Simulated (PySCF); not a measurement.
## Two-component Hartree-Fock for U⁸⁰⁺ (uranium, charge +80)

Start: [Ne] 3s2. Calculated with PySCF 2.14 in an uncontracted even-tempered set (17 s from 33 bohr⁻², ratio 2.4; 15 p from 43 bohr⁻², ratio 2.4; 4 d from 140 bohr⁻², ratio 2.6; 4 f from 210 bohr⁻², ratio 2.6): generalised Hartree-Fock with the X2C-1e Hamiltonian and a Gaussian nucleus; one run each with spin-orbit coupling (SO) switched off, then screened by Boettger's factors.

```
spinor shell  electrons  ε, spin-free (eV)  ε, screened SO (eV)  weight of nominal j (screened SO)  rms radius, screened SO (bohr)
       1s1/2          2          -124350.3            -124292.1                              1.000                          0.0153
       2s1/2          2           -29500.3             -29485.7                              1.000                          0.0610
       2p1/2          2           -25864.0             -28772.3                              1.000                          0.0510
       3s1/2          2           -12003.6             -12000.9                              1.000                           0.147
```

(1) Where does 2p3/2 lie, and what is the 2p spin-orbit splitting (screened SO)?

```json
{"quantity": "E (hartree)", "spin-free": "-18977.75100", "screened SO": "-19043.14771"}
{"quantity": "M_J", "spin-free": "0", "screened SO": "0"}
{"quantity": "⟨J²⟩", "spin-free": "0.000", "screened SO": "0.000"}
{"quantity": "⟨L²⟩", "spin-free": "0.000", "screened SO": "0.096"}
{"quantity": "⟨S²⟩", "spin-free": "0.000", "screened SO": "0.096"}
```

Breit and QED terms are absent; they matter most for the inner s and p1/2 levels.

Densities and radii are taken from the X2C orbitals without a picture-change correction, which distorts them close to the nucleus.

Without spin-orbit coupling the j labels of p, d and f shells carry no meaning; the spin-free column gives the mean over the occupied spinors of each nl shell.

Results:

(1) At -24839.8 eV, 3932.5 eV above 2p1/2.
